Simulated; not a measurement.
`CSBO` → `BSCO`  (isomerisation)

Isolated molecules relaxed with PBE0-D4/def2-TZVP; ΔE leaves out vibrations. CBS: MP2 limit from def2 TZ/QZ plus the TZ coupled-cluster correction, frozen cores. DFT in def2-TZVPP. B3LYP here is the variant with VWN-RPA as its local correlation; programs differ in this. One conformer a species, not always the lowest.

`CSBO`:

Cartesian coordinates in Å:
```
C -0.830 0.971 1.030
S -1.121 -0.136 -0.372
B 0.534 -0.704 -0.759
O 0.681 -1.572 -1.790
H 0.233 1.007 1.265
H -1.179 1.971 0.778
H -1.381 0.607 1.896
H 1.469 -0.315 -0.113
H 1.594 -1.829 -1.935
```

`BSCO`:

Z-matrix (Å, degrees):
```
C
S 1 1.834
O 1 1.389 2 113.0
H 1 1.090 2 106.8 3 -117.3
H 1 1.094 2 106.9 3 125.4
B 2 1.754 1 103.7 3 -104.3
H 3 0.962 1 108.7 2 64.4
H 6 1.195 2 120.5 1 -1.2
H 6 1.192 2 117.0 1 178.8
```

```
     level  ΔE (kcal/mol)
r2SCAN0-D4           47.3
   ωB97X-V           46.0
     B3LYP           46.3
 CAM-B3LYP           47.1
```

What does CCSD(T)/CBS give? (Estimate.)

The program gave: +46.7 kcal/mol. The listed levels differ from it by 0.6, -0.7, -0.4, 0.4 kcal/mol.

Largest T1 diagnostic among the species: 0.014.

At CCSD(T), def2-SVP lies +1.6 kcal/mol from the extrapolated value and def2-TZVPP −0.2 kcal/mol. From r2SCAN to r2SCAN0 (25 % exact exchange), in def2-TZVPP and without D4, ΔE moves by +0.8 kcal/mol. Leaving LDA and LC-ωPBE aside and taking each functional with its dispersion term where it has one, the values, not all of them listed here, spread over 3.4 kcal/mol, from revPBE-D4 to B97M-V. LDA lies +0.8 kcal/mol from PBE without D4.

CCSD(T)/CBS has its own doubt, a few kJ/mol and more with outer-core shells, so smaller differences from it don't rank the levels.

Wall times of runs on species here (9 atoms): revPBE-D4/def2-TZVPP single point (2 runs), 1.8 to 2.2 s each; LC-wPBE/def2-TZVPP single point (2 runs), 2.3 to 2.8 s each; PBE0-D4/def2-TZVPP single point (2 runs), 2.4 to 3 s each; wB97X-V/def2-TZVPP single point (2 runs), 7 to 9 s each; CCSD(T)/def2-TZVPP single point (2 runs), 57 to 71 s each; PBE0-D4/def2-TZVP vibrational analysis (2 runs), 1.7 to 2 min each. They ran on 2 threads of Arm Neoverse V1 or Arm Neoverse V2. The hosts were shared with other jobs. The program was a development build.
